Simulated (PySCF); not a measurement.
Constitutional and geometric isomers with formula CH3B3. All species are isolated molecules in the gas phase. One relaxed conformer stands for each flexible species; it need not be the lowest. Strings in code marks are SMILES. All members: neutral, multiplicity 1. Level: PBE-D3(BJ)/def2-TZVP // PBE0-D3(BJ)/def2-TZVP (PySCF). Delta-SCF ions had no search for a lower state.  The removal energy is E(N − 1 electrons) − E(N electrons) at the parent's geometry; ε(HOMO) is measured against the vacuum level.

```json
[
 {"species": "`B1B2CB12`", "−ε(HOMO) (eV)": "5.77", "vertical ionisation energy (Delta-SCF) (eV)": "8.95"},
 {"species": "`CB1B=B1`", "−ε(HOMO) (eV)": "6.11", "vertical ionisation energy (Delta-SCF) (eV)": "9.34"},
 {"species": "`B=C=BB` (C–B–B–H torsion 46°)", "−ε(HOMO) (eV)": "6.51", "vertical ionisation energy (Delta-SCF) (eV)": "withheld"},
 {"species": "`B1B2BC12`", "−ε(HOMO) (eV)": "6.64", "vertical ionisation energy (Delta-SCF) (eV)": "10.06"},
 {"species": "`BC1=BB1` (H–B–C–B torsion 0°)", "−ε(HOMO) (eV)": "6.87", "vertical ionisation energy (Delta-SCF) (eV)": "9.96"},
 {"species": "`BB1B=C1` (H–B–B–C torsion 91°)", "−ε(HOMO) (eV)": "6.90", "vertical ionisation energy (Delta-SCF) (eV)": "10.19"}
]
```

Task: Fit vertical ionisation energy (Delta-SCF) = a + b·x to the 5 complete rows by least squares, with x = −ε(HOMO) in eV. Give a, b and the rms residual, and predict the withheld value.

Result: Means of the 5 rows: x̄ = 6.458, ȳ = 9.7 eV. Σ(x − x̄)² = 0.99268 and Σ(x − x̄)(y − ȳ) = 1.0305, so b = 1.038 and a = ȳ − b·x̄ = 2.997 eV. The rms residual is 0.109 eV. At x = 6.51 the line gives 9.75 eV. The run for `B=C=BB` (C–B–B–H torsion 46°) gave 9.62 eV, so the line is off by 0.13 eV, within twice the rms residual.

Codes: PySCF.
